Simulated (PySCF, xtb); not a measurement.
Ga(F)2(vinyl) (C2H3F2Ga), SMILES C=[CH][Ga]([F])[F].

GFN2-xTB (xtb) at its own geometry gives an orbital gap of 4.13 eV and a dipole moment of 5.59 D.

The structure is a stationary point at B3LYP-D3(BJ)/def2-SVP. Other conformers were not sampled.

Question: What does ωB97X/def2-TZVP run with PySCF give? (An estimate is asked for; the answer gives what the named calculation found.)

Answer: gap 11.58 eV (levels -11.28 and 0.30 eV), dipole 3.66 D.
